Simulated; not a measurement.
Bh III, configuration [Rn] 5f14 6d4 7d1 (not the ground configuration). All-electron calculation, scalar-relativistic Kohn-Sham, SCAN, spin-unpolarised, spherical densities, finite nucleus; meta-GGA in the generalised Kohn-Sham scheme; Fermi nuclear charge, rms radius 5.97 fm (estimated from 0.836 A^(1/3) + 0.57 fm). Program: a radial shooting solver on a logarithmic mesh with Libxc functionals.

Normalised radial functions P(r) = r R(r), r in bohr:

| r | 5p | 6p |
|---|---|---|
| 0.001269 | 0.0158 | 0.0065 |
| 0.001775 | 0.0263 | 0.0108 |
| 0.002464 | 0.0431 | 0.0177 |
| 0.003449 | 0.0706 | 0.0289 |
| 0.004787 | 0.1124 | 0.0461 |
| 0.006699 | 0.1764 | 0.0723 |
| 0.0093 | 0.2628 | 0.1077 |
| 0.01301 | 0.3708 | 0.1518 |
| 0.01807 | 0.4685 | 0.1916 |
| 0.02528 | 0.4968 | 0.2028 |
| 0.03509 | 0.3597 | 0.1458 |
| 0.04911 | -0.0151 | -0.0087 |
| 0.06817 | -0.4909 | -0.2027 |
| 0.09539 | -0.6670 | -0.2690 |
| 0.1324 | -0.1252 | -0.0377 |
| 0.1853 | 0.7808 | 0.3266 |
| 0.2572 | 0.7863 | 0.2782 |
| 0.36 | -0.5158 | -0.2920 |
| 0.4997 | -1.5678 | -0.5295 |
| 0.6992 | -1.2636 | 0.1117 |
| 0.9707 | -0.4659 | 0.8896 |
| 1.358 | -0.0757 | 0.9863 |
| 1.886 | -0.0051 | 0.5666 |
| 2.639 | -0.0001 | 0.1747 |
| 3.663 | 0.0000 | 0.0269 |
| 5.125 | 0.0000 | 0.0016 |
| 7.115 | 0.0000 | 0.0000 |
| 9.956 | 0.0000 | 0.0000 |
| 13.82 | 0.0000 | 0.0000 |

5p: eigenvalue -419.18 eV, 3 radial nodes at r = 0.0486, 0.139, 0.322 bohr, <r> = 0.569 bohr, 90 % of the charge inside 0.805 bohr. 6p: eigenvalue -66.588 eV, 4 radial nodes at r = 0.0484, 0.137, 0.308, 0.671 bohr, <r> = 1.33 bohr, 90 % of the charge inside 1.90 bohr.

Run time: the calculation behind this took 0.17 s on one thread (processor not recorded).
